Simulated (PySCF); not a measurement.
## `N#C[C@@H]1CCC[C@@]2(F)O[C@@H]12`, C7H8FNO

Geometry:
```csv
atom,x (Å),y (Å),z (Å)
N1,2.416,1.625,-1.441
C2,1.842,1.197,-0.550
C3,1.115,0.632,0.566
C4,0.967,-0.888,0.382
C5,0.008,-1.189,-0.768
C6,-1.421,-0.791,-0.393
C7,-1.448,0.588,0.220
F8,-2.485,1.355,-0.227
O9,-1.177,0.749,1.560
C10,-0.247,1.303,0.655
H11,1.680,0.846,1.482
H12,0.581,-1.316,1.309
H13,1.948,-1.321,0.181
H14,0.327,-0.636,-1.655
H15,0.033,-2.252,-1.007
H16,-1.832,-1.497,0.333
H17,-2.066,-0.787,-1.272
H18,-0.250,2.389,0.615
```

Computed, not measured: GIAO B97-2/pcSseg-1 magnetisability, rotational g tensor and spin-rotation constants, non-relativistic, gas phase (PySCF). Geometry: GFN2-xTB.

Problem. What are the magnetisability and the molar susceptibility?

Solution. Isotropic -1455 × 10⁻³⁰ J/T², or -87.6 × 10⁻⁶ cm³/mol; principal values -1536, -1472, -1358 × 10⁻³⁰ J/T², anisotropy 156 × 10⁻³⁰ J/T² (root of half the summed squared differences of the principal values). The susceptibility is in cgs units.

Problem. Split it along the inertial axes a, b, c into diamagnetic and paramagnetic parts about the centre of mass, with the quadrupole moment.

Solution. 
| axis | χ (10⁻⁶ cm³/mol) | diamagnetic (10⁻⁶ cm³/mol) | paramagnetic (10⁻⁶ cm³/mol) | summed x² of all electrons (Å²) | quadrupole Θ (D Å) |
| --- | --- | --- | --- | --- | --- |
| a | -89.0 | -676.1 | 587.2 | 201.1 | -14.04 |
| b | -88.3 | -1115.0 | 1026.7 | 97.7 | +10.66 |
| c | -85.7 | -1267.7 | 1182.0 | 61.7 | +3.38 |

Anisotropies 2χaa − χbb − χcc = -4.0 and 2χbb − χaa − χcc = -2.0 × 10⁻⁶ cm³/mol. Θ is traceless in Buckingham's convention.

Problem. And the rotational g tensor?

Solution. 
```csv
axis,rotational constant (GHz),g,nuclear part,electronic part
a,2.1389,-0.0124,0.5776,-0.5900
b,1.1169,-0.0144,0.5243,-0.5387
c,0.9846,-0.0120,0.5348,-0.5467
```
Asymmetric top; isotopes 12C, 19F, 1H, 14N, 16O; no vibrational averaging.

The PySCF run behind this (18 atoms in its input) needed 40 s of wall time on one thread of AMD EPYC 7B13, with a peak memory of 1 GiB. The host was shared with other jobs, which can slow a run.
